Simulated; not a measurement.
Ag4+, configuration [Ar] 3d10 4s2 4p5.5 4d7 5s0.5 (fractional occupations, a model configuration). Method: scalar-relativistic Kohn-Sham, BLYP, spin-unpolarised, spherical densities, point nucleus; computed with a radial shooting solver on a logarithmic mesh with Libxc functionals.

Normalised radial functions P(r) = r R(r), r in bohr:

| r | 3d | 4p |
|---|---|---|
| 0.001227 | 0.0000 | 0.0011 |
| 0.001417 | 0.0000 | 0.0015 |
| 0.001624 | 0.0000 | 0.0019 |
| 0.001875 | 0.0000 | 0.0024 |
| 0.002148 | 0.0000 | 0.0031 |
| 0.002461 | 0.0001 | 0.0039 |
| 0.002842 | 0.0001 | 0.0050 |
| 0.003256 | 0.0001 | 0.0064 |
| 0.003731 | 0.0002 | 0.0082 |
| 0.004309 | 0.0003 | 0.0105 |
| 0.004936 | 0.0004 | 0.0134 |
| 0.005701 | 0.0006 | 0.0172 |
| 0.006531 | 0.0008 | 0.0218 |
| 0.007483 | 0.0012 | 0.0276 |
| 0.008642 | 0.0018 | 0.0354 |
| 0.009901 | 0.0026 | 0.0445 |
| 0.01134 | 0.0038 | 0.0558 |
| 0.0131 | 0.0056 | 0.0705 |
| 0.01501 | 0.0081 | 0.0875 |
| 0.01733 | 0.0120 | 0.1092 |
| 0.01986 | 0.0172 | 0.1336 |
| 0.02275 | 0.0246 | 0.1620 |
| 0.02628 | 0.0358 | 0.1965 |
| 0.0301 | 0.0506 | 0.2329 |
| 0.03477 | 0.0723 | 0.2743 |
| 0.03983 | 0.1006 | 0.3146 |
| 0.04563 | 0.1386 | 0.3533 |
| 0.0527 | 0.1922 | 0.3886 |
| 0.06038 | 0.2585 | 0.4115 |
| 0.06917 | 0.3430 | 0.4183 |
| 0.07989 | 0.4549 | 0.4011 |
| 0.09153 | 0.5834 | 0.3551 |
| 0.1057 | 0.7433 | 0.2698 |
| 0.1211 | 0.9136 | 0.1530 |
| 0.1387 | 1.0963 | 0.0045 |
| 0.1602 | 1.2915 | -0.1759 |
| 0.1836 | 1.4628 | -0.3501 |
| 0.2103 | 1.6042 | -0.5036 |
| 0.2429 | 1.7016 | -0.6127 |
| 0.2783 | 1.7281 | -0.6373 |
| 0.3214 | 1.6763 | -0.5582 |
| 0.3682 | 1.5519 | -0.3788 |
| 0.4218 | 1.3647 | -0.1105 |
| 0.4872 | 1.1195 | 0.2354 |
| 0.5582 | 0.8705 | 0.5722 |
| 0.6446 | 0.6182 | 0.8815 |
| 0.7385 | 0.4135 | 1.0824 |
| 0.8461 | 0.2537 | 1.1661 |
| 0.9771 | 0.1361 | 1.1240 |
| 1.119 | 0.0676 | 0.9845 |
| 1.283 | 0.0297 | 0.7879 |
| 1.481 | 0.0107 | 0.5638 |
| 1.697 | 0.0035 | 0.3730 |
| 1.96 | 0.0009 | 0.2155 |
| 2.245 | 0.0002 | 0.1144 |
| 2.572 | 0.0000 | 0.0535 |
| 2.971 | 0.0000 | 0.0205 |
| 3.404 | 0.0000 | 0.0070 |
| 3.9 | 0.0000 | 0.0020 |
| 4.504 | 0.0000 | 0.0004 |
| 5.16 | 0.0000 | 0.0001 |
| 5.959 | 0.0000 | 0.0000 |
| 6.827 | 0.0000 | 0.0000 |

3d: eigenvalue -421.23 eV, 0 radial nodes, <r> = 0.346 bohr, 90 % of the charge inside 0.547 bohr. 4p: eigenvalue -117.29 eV, 2 radial nodes at r = 0.139, 0.443 bohr, <r> = 0.970 bohr, 90 % of the charge inside 1.42 bohr.

Timing: the run behind this needed 0.11 s of wall time on one thread (processor not recorded).
